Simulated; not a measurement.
Results of a calculation; reference values are marked as such.
The lawrencium ion Lr2+ inside a hard spherical wall (all orbitals vanish at R), configuration held at [Rn] 5f14 7s1 and not refilled when levels cross. Level of theory: scalar-relativistic Kohn-Sham, LDA (Slater exchange, VWN5 correlation), spin-polarised, spherical densities, finite nucleus; open shells are filled with parallel spins first (spin-orbit coupling, left out, can overturn this in heavy ions); Fermi nuclear charge, rms radius 5.95 fm (estimated from 0.836 A^(1/3) + 0.57 fm) (a radial shooting solver on a logarithmic mesh with Libxc functionals). Eigenvalues in eV for spin up, with the zero of energy where the potential of the charges vanishes at infinity; a dash marks a level that is unbound or too diffuse for the functional's potential to be trusted. A positive occupied level is held by the wall or, in an anion where self-interaction has pushed it up, behind a barrier. The pressure on the wall is -dE/dV.

\begin{tabular}{lrrrrrrrrr}
R (bohr) & E (hartree) & kinetic (hartree) & e(6s) & e(6p) & e(5f) & e(7s) & e(6d, empty) & e(7p, empty) & pressure (GPa) \\ \hline
free & -37473.5241 & 46563.013 & -87.611 & -46.645 & -28.536 & -18.969 & -16.167 & -12.029 & 0 \\
20 & -37473.5241 & 46563.013 & -87.611 & -46.645 & -28.536 & -18.969 & -16.167 & -12.029 & < 0.0001 \\
7 & -37473.5227 & 46563.033 & -87.558 & -46.595 & -28.483 & -18.897 & -16.109 & -11.625 & 0.123 \\
6 & -37473.5161 & 46563.098 & -87.407 & -46.454 & -28.332 & -18.633 & -15.924 & -10.705 & 0.863 \\
5 & -37473.4839 & 46563.338 & -86.961 & -46.042 & -27.881 & -17.542 & -15.262 & -7.900 & 5.93 \\
4 & -37473.3240 & 46564.315 & -85.630 & -44.817 & -26.489 & -13.107 & -12.880 & 0.956 & 48.9 \\
3 & -37472.2615 & 46570.168 & -80.194 & -39.243 & -20.410 & 7.388 & -2.545 & 33.503 & 675 \\
2.5 & -37469.7345 & 46582.797 & -71.358 & -28.767 & -10.286 & 41.882 & 14.628 & 80.962 & 3320 \\
2 & -37460.2052 & 46625.136 & -46.988 & 3.138 & 15.586 & 134.80 & 62.045 & 197.41 & 21000 \\
1.5 & -37415.0235 & 46802.841 & 44.568 & 125.27 & 92.278 & 429.00 & 223.38 & 540.28 & 199000 \\
\end{tabular}

Time and hardware: 10 timed runs behind this needed 0.37 to 0.5 s of wall time each (median 0.44 s), on one thread (processor not recorded).
